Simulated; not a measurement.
`CB[CH2][SbH2]` + `CBF` → `CBB(C)F` + `[CH3][SbH2]`  (formal exchange of groups at a B–C bond)

Program: an electronic-structure code. Geometries: PBE0-D4/def2-TZVP. ΔE: electronic, gas phase. CCSD(T)/CBS is the MP2 limit (def2-TZVPP, def2-QZVPP) plus CCSD(T) − MP2 in def2-TZVPP, frozen cores. This one scheme is used for every species. DFT in def2-TZVPP. def2 core potentials past Kr. For Sb outer-core shells are correlated without core-valence functions, which leaves a few kJ/mol of doubt a bond. Each species was taken in one conformer, which may not be the lowest.

`CB[CH2][SbH2]`:

Cartesian coordinates in Å:
```
C 0.352 -0.965 -1.166
B 0.790 -0.122 0.078
C -0.018 -0.062 1.382
Sb -1.216 1.714 0.889
H 0.444 -0.413 -2.105
H 1.057 -1.804 -1.254
H -0.654 -1.387 -1.101
H 1.816 0.507 0.027
H -0.761 -0.843 1.559
H 0.501 0.205 2.301
H -2.164 0.903 -0.280
H -0.145 2.266 -0.330
```

`CBF`:

```xyz
7

C     0.193    0.314   -0.581
B    -0.249   -0.399    0.726
F     0.477   -0.290    1.832
H     1.122    0.878   -0.487
H    -0.602    0.989   -0.918
H     0.302   -0.423   -1.385
H    -1.242   -1.069    0.813
```

`CBB(C)F`:

```xyz
12

C     1.048    1.355   -0.958
B     1.018    0.275    0.166
B    -0.378   -0.253    0.956
C    -1.355   -1.347    0.406
F    -0.708    0.310    2.129
H     1.030    0.767   -1.892
H     0.194    2.033   -1.000
H     1.979    1.926   -0.999
H     2.059   -0.280    0.413
H    -1.818   -1.925    1.212
H    -0.901   -2.030   -0.315
H    -2.169   -0.829   -0.119
```

`[CH3][SbH2]`:

```xyz
7

C    -0.865    0.117   -0.010
Sb    1.008   -0.950   -0.170
H    -1.397    0.032   -0.957
H    -1.464   -0.345    0.774
H    -0.698    1.166    0.225
H     1.659   -0.274    1.261
H     1.758    0.256   -1.124
```

CCSD(T)/CBS gives +71.1 kJ/mol.

(1) Another level gave +65.7 kJ/mol. Which?
A. PBE0-D4/def2-TZVPP
B. PBE/def2-TZVPP
C. HF/def2-TZVPP
D. CCSD(T)/def2-TZVPP

Largest T1 diagnostic among the species: 0.013.

## Answers

(1) A. PBE0-D4 65.7, CCSD(T)/def2-TZVPP 70.2, HF/def2-TZVPP 52.1, PBE 60.9 kJ/mol.

In def2-TZVPP, CCSD(T) changes the Hartree–Fock value by +18.1 kJ/mol (the triples alone add +4.0 kJ/mol) and MP2 changes it by +28.1 kJ/mol. The D4 term adds +7.2 kJ/mol with B3LYP and +3.8 kJ/mol with PBE0; it sums over pairs of atoms, weighted by their polarisabilities, and B3LYP, whose exchange is more repulsive, gets the larger term.

B3LYP here is the variant with VWN-RPA as its local correlation; programs differ in this.

CCSD(T)/CBS has its own doubt, a few kJ/mol and more with outer-core shells, so smaller differences from it don't rank the levels.

Wall times of runs on species here (7 to 12 atoms): PBE0-D4/def2-TZVPP single point (4 runs), 1.7 to 3.1 s each on 2 to 4 threads; CCSD(T)/def2-QZVPP single point, 14 s on one NVIDIA H100 GPU, with 2 threads; MP2/def2-QZVPP single point (3 runs), 10 to 19 s each on 2 to 4 threads; PBE0-D4/def2-TZVP relaxation (4 runs), 7 to 46 s each on 2 to 4 threads; PBE0-D4/def2-TZVP vibrational analysis (2 runs), 37 to 48 s each on 2 threads; CCSD(T)/def2-TZVPP single point (4 runs), 12 s to 2 min each on 2 to 4 threads. They ran on various AMD EPYC, Arm Neoverse and Intel Xeon processors (where recorded). Some hosts and some GPUs were shared, so the times are rough. The program was a development build.
